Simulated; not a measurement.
Problem. Spin polarisation of the 5f3 shell in U. Start: [Rn] 5f(up 1.5, down 1.5) 6d(up 0.5, down 0.5) 7s2; electrons of 5f are moved from spin down to spin up, other shells keep equal spins. Method: scalar-relativistic Kohn-Sham, BLYP, spin-polarised, spherical densities, finite nucleus; Fermi nuclear charge, rms radius of each element as measured or else 0.836 A^(1/3) + 0.57 fm; computed with a radial shooting solver on a logarithmic mesh with Libxc functionals. Estimate the energy gained and the exchange splitting at a moment of 3 Bohr magnetons.

Solution. At moment 3 the spin-polarisation energy is -1.122 eV and the 5f exchange splitting 1.487 eV, that is 0.496 eV per Bohr magneton; E = -I m^2/4 would give I = 0.499 eV.

Time and hardware: two timed runs behind this needed 0.29 s of wall time each, on one thread (processor not recorded).
